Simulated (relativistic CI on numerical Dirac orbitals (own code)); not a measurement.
## Am3+: 5f valence photoemission

Computed with this model: Dirac-Coulomb-Breit CI, separate exchange-only KLI orbitals for each configuration, model QED (radiative potential, 1s self-energy scaled to tabulated hydrogen-like ionisation energies), valence Slater integrals scaled by 0.8, multiplet model of photoemission in the sudden approximation; configurations [Rn] 5f6 → [Rn] 5f5; 300 K; Lorentzian 0.28 eV and Gaussian 0.3 eV FWHM. Energies are those of the free ion, without screening or charge transfer. The energies are binding energies and can lie tens of eV above those of solids. S is read from ⟨S²⟩ = S(S + 1).

free ion: ground-state S = 2.41, centroid 35.21 eV. Peaks (eV, height): 34.7 (100), 35.7 (40), 37.3 (9).

Strongest unbroadened transitions for free ion:

```csv
Energy (eV),Relative strength
34.66,100.0
35.16,20.2
35.68,35.8
36.13,3.4
37.32,8.2
37.93,0.3
38.01,0.1
38.29,0.2
38.37,3.6
38.55,0.1
38.58,0.1
38.86,0.2
39.13,0.1
39.32,0.0
39.56,0.4
41.00,0.1
41.13,0.1
41.40,0.1
```
